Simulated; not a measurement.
Rn65+, configuration [Ar] 3d3.

Calculated with a radial shooting solver on a logarithmic mesh with Libxc functionals: scalar-relativistic Kohn-Sham, LB94 model potential, spin-polarised, spherical densities, finite nucleus; open shells are filled with parallel spins first (spin-orbit coupling, left out, can overturn this in heavy ions); Fermi nuclear charge, rms radius 5.6915 fm.

Energy parts (hartree):
part                   energy
kinetic            22403.4064
electron-nucleus  -43393.0751
Hartree             2197.5657
(The LB94 potential has no energy functional, so no total or exchange-correlation energy is given.)

Orbitals (lengths in bohr, moments of r in powers of bohr; r(max) is where P^2 peaks):
| orbital | occ. | eigenvalue (hartree) | <r^4> | r(max) |
|---|---|---|---|---|
| 1s down | 1 | -3816.024 | 2.766e-07 | 0.009120 |
| 1s up | 1 | -3816.002 | 2.766e-07 | 0.009120 |
| 2s up | 1 | -841.4160 | 0.00003789 | 0.05324 |
| 2s down | 1 | -841.4091 | 0.00003779 | 0.05324 |
| 2p down | 3 | -741.7156 | 0.00003202 | 0.04470 |
| 2p up | 3 | -741.7053 | 0.00003213 | 0.04471 |
| 3s up | 1 | -322.6040 | 0.001128 | 0.1464 |
| 3s down | 1 | -321.7325 | 0.001132 | 0.1464 |
| 3p up | 3 | -293.8920 | 0.001211 | 0.1462 |
| 3p down | 3 | -293.0367 | 0.001217 | 0.1463 |
| 3d up | 3 | -270.3968 | 0.0008349 | 0.1170 |
| 3d down | 0 | -269.5696 | 0.0008374 | 0.1169 |

The highest occupied level is 3d up at -7357.9 eV. For comparison, the ionisation energy in NIST's Atomic Spectra Database is 7450 eV (theoretical). In exact Kohn-Sham theory the highest level is minus the ionisation energy, but local and semilocal functionals leave it too shallow, through self-interaction and a potential that decays too fast; potentials with the right tail come closer. Spin moment in Bohr magnetons: 3.

Run time: the run behind this took 0.22 s of wall time on one thread (processor not recorded).
